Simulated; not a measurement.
C$_{3}$H$_{5}$F$_{3}$O, SMILES `COC(F)C(F)F`, relaxed with RKS PBE0-D4/def2-TZVP in the Gaussian-basis code of the program from a PBE-D4/def2-SVP geometry. The force threshold is 0.005 eV/Å; the program also tests the step.

The species carries charge 0 and has multiplicity 1.

Start:

```xyz
12

C    -0.188    1.823    0.542
O    -0.533    0.635   -0.161
C     0.285   -0.436    0.105
F     0.149   -0.875    1.414
C    -0.110   -1.569   -0.849
F     0.809   -2.572   -0.750
F    -1.330   -2.060   -0.518
H     0.869    2.117    0.341
H    -0.861    2.622    0.180
H    -0.321    1.701    1.637
H     1.369   -0.189   -0.040
H    -0.138   -1.198   -1.901
```

```json
{"step": "1", "energy (eV)": "-13381.9400", "largest force (eV/Å)": "0.598", "largest move (Å)": "0.000"}
{"step": "2", "energy (eV)": "-13381.9862", "largest force (eV/Å)": "0.208", "largest move (Å)": "0.023"}
{"step": "3", "energy (eV)": "-13381.9911", "largest force (eV/Å)": "0.020", "largest move (Å)": "0.009"}
{"step": "4", "energy (eV)": "-13381.9912", "largest force (eV/Å)": "0.008", "largest move (Å)": "0.002"}
{"step": "5 (rejected)", "energy (eV)": "-13381.9912", "largest force (eV/Å)": "0.033", "largest move (Å)": "0.005"}
{"step": "6", "energy (eV)": "-13381.9913", "largest force (eV/Å)": "0.004", "largest move (Å)": "0.003"}
{"step": "7", "energy (eV)": "-13381.9913", "largest force (eV/Å)": "0.008", "largest move (Å)": "0.009"}
{"step": "8", "energy (eV)": "-13381.9914", "largest force (eV/Å)": "0.003", "largest move (Å)": "0.004"}
```

End:

```xyz
12

C    -0.184    1.813    0.544
O    -0.541    0.627   -0.143
C     0.283   -0.427    0.103
F     0.160   -0.870    1.398
C    -0.107   -1.552   -0.846
F     0.791   -2.556   -0.730
F    -1.322   -2.036   -0.534
H     0.853    2.091    0.325
H    -0.851    2.595    0.186
H    -0.308    1.693    1.623
H     1.344   -0.174   -0.041
H    -0.118   -1.203   -1.884
```

It took 22 s on 8 threads of an Arm Neoverse V2 on a shared host, with 0.73 GiB of host memory at the peak.
